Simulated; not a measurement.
Reactions of `CNBCl`.

Isolated molecules relaxed with PBE0-D4/def2-TZVP; ΔE leaves out vibrations. CCSD(T)/CBS is the MP2 limit (def2-TZVPP, def2-QZVPP) plus CCSD(T) − MP2 in def2-TZVPP, frozen cores. This one scheme is used for every species. Functionals use def2-TZVPP. For Br, Ge outer-core shells are correlated without core-valence functions, which leaves a few kJ/mol of doubt a bond. Scalar relativity is left out up to krypton. One conformer a species, not always the lowest.

```json
{"reaction": "`CNBCl` + HBr → `ClBBr` + CH₃NH₂", "PBE0-D4 (eV)": "0.73", "ωB97M-V (eV)": "0.76", "CCSD(T)/CBS(def2) (eV)": "0.70"}
{"reaction": "`CNBCl` + H₂O → `CNBO` + HCl", "PBE0-D4 (eV)": "-0.20", "ωB97M-V (eV)": "-0.24", "CCSD(T)/CBS(def2) (eV)": "-0.19"}
{"reaction": "`CNBCl` + `O[SiH2][S][GeH3]` → `CO[SiH2][S][GeH3]` + `NBCl`", "PBE0-D4 (eV)": "0.26", "ωB97M-V (eV)": "0.23", "CCSD(T)/CBS(def2) (eV)": "0.26"}
{"reaction": "`CNBCl` + H₂S → `CNBS` + HCl", "PBE0-D4 (eV)": "0.24", "ωB97M-V (eV)": "0.28", "CCSD(T)/CBS(def2) (eV)": "0.26"}
{"reaction": "`CNBCl` + NH₃ → `CNBN` + HCl", "PBE0-D4 (eV)": "0.06", "ωB97M-V (eV)": "0.05", "CCSD(T)/CBS(def2) (eV)": "0.08"}
{"reaction": "`CNBCl` + `BN` → `BNBNC` + HCl", "PBE0-D4 (eV)": "0.35", "ωB97M-V (eV)": "0.33", "CCSD(T)/CBS(def2) (eV)": "0.30"}
{"reaction": "`CNBCl` + `OCF` → `CNBOCF` + HCl", "PBE0-D4 (eV)": "-0.11", "ωB97M-V (eV)": "-0.17", "CCSD(T)/CBS(def2) (eV)": "-0.16"}
```

Largest T1 diagnostic: 0.013, for `BNBNC`.

Wall-clock times of runs on species here (2 to 13 atoms): PBE0-D4/def2-TZVPP single point (18 runs), 0.2 to 3.6 s each on 2 to 4 threads, plus one NVIDIA H100 GPU for one of the runs; PBE0-D4/def2-TZVP vibrational analysis (15 runs), 0.8 s to 2.6 min each on 2 to 4 threads. They ran on various AMD EPYC, Arm Neoverse and Intel Xeon processors (where recorded). Some hosts and some GPUs were shared, so the times are rough. The program was a development build.
